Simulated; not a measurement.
Reaction (formal exchange of groups at a Te–Si bond): `O[Si](O)(S)[TeH]` + `N=C[SiH3]` → `N=C([SiH3])[TeH]` + `O[SiH](O)S`

Isolated molecules relaxed with PBE0-D4/def2-TZVP; ΔE leaves out vibrations. CCSD(T)/CBS is the MP2 limit (def2-TZVPP, def2-QZVPP) plus CCSD(T) − MP2 in def2-TZVPP, frozen cores. DFT in def2-TZVPP. Elements past krypton have def2 core potentials. For Te outer-core shells are correlated without core-valence functions, which leaves a few kJ/mol of doubt a bond. One conformer a species, not always the lowest.

CCSD(T)/CBS gives +71.7 kJ/mol.

Another level gave +66.4 kJ/mol. Which?
A. HF/def2-TZVPP
B. ωB97X-V/def2-TZVPP
C. CCSD/def2-TZVPP
D. PBE-D4/def2-TZVPP

D. PBE-D4 66.4, HF/def2-TZVPP 80.9, ωB97X-V 75.6, CCSD/def2-TZVPP 71.6 kJ/mol.

Largest T1 diagnostic among the species: 0.013.

From PBE to PBE0 (25 % exact exchange), in def2-TZVPP and without D4, ΔE moves by +8.2 kJ/mol. In def2-TZVPP, CCSD(T) changes the Hartree–Fock value by −12.6 kJ/mol (the triples alone add −3.3 kJ/mol) and MP2 changes it by −12.2 kJ/mol.

CCSD(T)/CBS has its own doubt, a few kJ/mol and more with outer-core shells, so smaller differences from it don't rank the levels.

Wall times of runs on species here (8 to 9 atoms): PBE-D4/def2-TZVPP single point (4 runs), 1.6 to 3.8 s each; PBE0-D4/def2-TZVP vibrational analysis (3 runs), 52 s to 3.5 min each. They ran on 2 to 4 threads of various AMD EPYC and Arm Neoverse processors. The hosts were shared, and the program was a development build.
